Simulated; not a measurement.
`BC[SiH](N)Cl` + `FBBF` → `BB(F)BF` + `C[SiH](N)Cl`  (formal exchange of groups at a B–C bond)

Computed with an electronic-structure code on PBE0-D4/def2-TZVP structures; ΔE is electronic, products minus reactants. CCSD(T)/CBS is the MP2 limit (def2-TZVPP, def2-QZVPP) plus CCSD(T) − MP2 in def2-TZVPP, frozen cores. One conformer a species, not always the lowest.

```
       species  CCSD(T)/def2-TZVPP energy (Eh)
`BC[SiH](N)Cl`                      -870.56461
        `FBBF`                      -250.32413
     `BB(F)BF`                      -275.67489
 `C[SiH](N)Cl`                      -845.19809
```

Q: Work out ΔE.

A: ΔE = (-275.67489) + (-845.19809) − (-870.56461) − (-250.32413) = 0.01576 Eh = +41.4 kJ/mol. CCSD(T)/CBS gives +40.7 kJ/mol.

Largest T1 diagnostic among the species: 0.014.

In def2-TZVPP, CCSD(T) changes the Hartree–Fock value by +4.6 kJ/mol (the triples alone add +1.5 kJ/mol) and MP2 changes it by +11.8 kJ/mol. From PBE to PBE0 (25 % exact exchange), in def2-TZVPP and without D4, ΔE moves by +4.1 kJ/mol.

Wall-clock times of runs on species here: PBE0-D4/def2-TZVP vibrational analysis (3 runs), 20 s to 1.9 min each. They ran on 2 threads of various AMD EPYC and Arm Neoverse processors, plus one NVIDIA H100 GPU for one of the runs. Shared hosts and GPUs; development build.
